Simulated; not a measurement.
## Ligand exchange: C3H7I + BH2Cl → C2H4ClI + BH2(CH3)

Species: C3H7I (2-iodopropane) `CC(C)I`, singlet; BH2Cl `BCl`, singlet; C2H4ClI `CC(Cl)I`, singlet; BH2(CH3), singlet. The partners trade CH3 for Cl: C–CH3 and B–Cl bonds give way to C–Cl and B–CH3.

Shapes, held fixed at every level: PBE0-D4/def2-TZVP. Programs: an electronic-structure code. The zero-point and thermal change to 298 K, harmonic and unscaled (PBE0-D4/def2-TZVP), is -6.0 kJ/mol.

| level | kind | ΔH(298 K) (kJ/mol) | less CCSD(T)/def2-TZVPP |
| --- | --- | --- | --- |
| HF/def2-SVP | Hartree–Fock | +141.6 | +15.0 |
| B3LYP-D4/def2-TZVPP | global hybrid | +117.1 | -9.5 |
| r2SCAN0-D4/def2-TZVPP | global hybrid | +122.5 | -4.1 |
| wB97M-V/def2-TZVPP | range-separated hybrid | +119.2 | -7.4 |
| wB97X-V/def2-TZVPP | range-separated hybrid | +119.2 | -7.4 |
| B2PLYP/def2-TZVPP | double hybrid | +121.2 | -5.4 |
| CCSD/def2-TZVPP | coupled cluster or CI | +126.8 | +0.2 |
| CCSD(T)/def2-TZVPP | coupled cluster or CI | +126.6 | 0.0 |

The highest level, CCSD(T)/def2-TZVPP, gives ΔH(298 K) = +126.6 kJ/mol; the levels span +117.1 to +141.6. The column of differences is taken from that level and isn't an error. No measured value is set beside it here. For atoms past krypton def2 sets carry core potentials with scalar relativity. Correlated rows may include outer-core shells of I, which these sets cover unevenly.

Time and hardware: 32 timed runs behind this (inputs of 4 to 11 atoms) took 0.25 s to 2.6 min of wall time each (median 3.7 s), on 2 to 4 threads of Arm Neoverse V2 (where recorded). For example: CCSD(T)/def2-SVP single point (4 runs), 0.25 to 5.5 s each; PBE0-D4/def2-TZVP vibrational analysis (4 runs), 3.1 s to 2 min each. The times give a sense of scale, and aren't a controlled comparison. Some hosts were shared, and the program was a development build.
